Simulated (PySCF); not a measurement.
Exercise with solution: dipole moment from atomic charges

Ga(F)2(OH)(SH2) (F₂GaH₃OS), SMILES S.[F][Ga]([OH])[F] (of its parts, which are bonded in the computed structure), neutral, multiplicity 1. Atoms are numbered in the order given.

```xyz
8

Ga     0.4257     0.1833    -0.2072
F      0.9970     1.5404     0.7435
F      1.1991    -1.3662     0.1028
O     -0.2641     0.4607    -1.8283
H     -0.1675     1.3702    -2.1288
S     -1.7062    -0.6031     0.9289
H     -2.2398    -0.8235    -0.2954
H     -1.1441    -1.8329     0.9958
```

Geometry optimised at PBE0-D3(BJ)/def2-SVP. The values are those of a single conformer.

Charges (e) from r2SCAN/def2-TZVP run with PySCF:

| atom | Mulliken | ESP fit |
|---|---|---|
| Ga1 | 0.806 | 1.032 |
| F2 | -0.390 | -0.454 |
| F3 | -0.403 | -0.445 |
| O4 | -0.577 | -0.782 |
| H5 | 0.321 | 0.397 |
| S6 | -0.203 | -0.137 |
| H7 | 0.220 | 0.190 |
| H8 | 0.225 | 0.199 |

The dipole moment of the full density is 3.90 D.

Q: What dipole moment does each set of point charges give, and which comes closer to that of the density?

A: 
μ = Σ q r, and 1 e Å = 4.8032 D.
Mulliken: Σ q r = (-0.834, -0.200, -0.156) e Å, |μ| = 4.19 D.
ESP fit: Σ q r = (-0.826, -0.157, 0.002) e Å, |μ| = 4.04 D.
ESP fit comes closer in size. Point charges leave out the atoms' own dipoles (lone pairs, polarised bonds); fits to the potential absorb them, partitions of the density don't.
